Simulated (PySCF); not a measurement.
Al2(mu-Br)2(H)4 (Al₂Br₂H₄), SMILES [AlH2][Br].[AlH2][Br] (of the two monomers; the molecule is their bridged dimer), neutral, multiplicity 1.

Geometry optimised at PBE0-D3(BJ)/def2-SVP. The isomer is the one that the SMILES or the coordinates give; other isomers of the formula were not compared.

Calculation: PBE0-D3(BJ)/def2-SVP in PySCF.

Frequencies are harmonic and unscaled.

```
mode  ν (cm⁻¹)  IR (km/mol)  Raman (Å⁴/amu)  depolarisation  moving atoms (share of kinetic energy)
----  --------  -----------  --------------  --------------  --------------------------------------
1           19          0.1             0.0               –                Al 59 %, Br 25 %, H 17 %
2          131          0.0             2.7            0.68                        Br 79 %, Al 19 %
3          219          0.0             0.1            0.75                        Al 75 %, Br 24 %
4          285        100.1             0.0               –                        Al 70 %, Br 27 %
5          297         30.7             0.0               –                 Al 65 %, Br 27 %, H 8 %
6          298          0.0            13.5            0.11                        Al 74 %, Br 21 %
7          428          0.0            22.1            0.75                                  H 98 %
8          442          0.0             0.0               –                                 H 100 %
9          442          0.0            11.2            0.75                         H 89 %, Al 11 %
10         458         72.4             0.0               –                         H 87 %, Al 11 %
11         599          0.0            47.0            0.75                                  H 96 %
12         698        566.3             0.0               –                         H 90 %, Al 10 %
13         724        666.6             0.0               –                                  H 96 %
14         743          0.1            34.3            0.55                                  H 95 %
15        1968        196.3             0.0               –                                  H 99 %
16        1972          0.0           540.2            0.06                                  H 99 %
17        1990          0.1           134.0            0.75                                  H 94 %
18        1992        374.8             0.0               –                                  H 94 %
```
